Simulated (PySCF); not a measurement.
IAO charges from PBE0/pcSseg-1 densities (PySCF) at GFN2-xTB geometries, gas phase, one conformer each. Species are given as SMILES. The IAO scheme projects the occupied orbitals on a minimal set of polarised atomic orbitals and counts the electrons in each atom's part of it.

Question: Rank these species by the lowest charge on any of their atoms, highest value first.
A. `C#C[C@@](C)(C[SiH3])N[SiH3]`
B. `C=CC1=C[C@@H](CF)C1=C`
C. `O=C(Cl)C1=CC=C(Cl)S1`
D. `C=CC1=CCCC(F)=C1`

Answer: D (-0.323 e), B (-0.347 e), C (-0.367 e), A (-0.676 e).

Question: For each of these, name the hydrogen and the heavy atom of highest charge and the atom of lowest charge, and give the mean charge of the hydrogens: `[CH:1]#[C:2][C@@:3]([CH3:4])([CH2:5][SiH3:6])[NH:7][SiH3:8]`; `[O:1]=[C:2]([Cl:3])[c:4]1[cH:5][cH:6][c:7]([Cl:8])[s:9]1`; `[CH2:1]=[CH:2][C:3]1=[CH:4][C@@H:5]([CH2:6][F:7])[C:8]1=[CH2:9]`; `[CH2:1]=[CH:2][C:3]1=[CH:4][CH2:5][CH2:6][C:7]([F:8])=[CH:9]1`.

Answer: 
| SMILES | H of highest charge | its q (e) | heavy atom of highest charge | its q (e) | atom of lowest charge | its q (e) | mean q of all H (e) |
| --- | --- | --- | --- | --- | --- | --- | --- |
| C#C[C@@](C)(C[SiH3])N[SiH3] | H on N7 (N–H hydrogen) | +0.255 | Si8 (SiH3 silicon) | +0.742 | N7 (silicon-bound nitrogen) | -0.676 | +0.031 |
| O=C(Cl)c1ccc(Cl)s1 | H on C5 (aromatic hydrogen) | +0.188 | S9 (thiophene-type sulfur) | +0.398 | O1 (carbonyl oxygen) | -0.367 | +0.185 |
| C=CC1=C[C@@H](CF)C1=C | H on C4 or H on C1 (vinylic hydrogen) | +0.158 | C6 (sp3 C–F carbon) | +0.044 | C9 (terminal =CH2 carbon) | -0.347 | +0.150 |
| C=CC1=CCCC(F)=C1 | H on C9 (vinylic hydrogen) | +0.164 | C7 (vinylic C–F carbon) | +0.304 | C1 (terminal =CH2 carbon) | -0.323 | +0.152 |

'Or' marks atoms within 0.002 e of each other.

Time and hardware: 4 timed runs behind this (PBE0/pcSseg-1 NMR shielding; inputs of 11 to 21 atoms) needed 65 s to 2.1 min of wall time each, on one thread of Arm Neoverse N1 or Intel Xeon at 2.5 GHz (where recorded). Some hosts were shared with other jobs, which can slow a run.
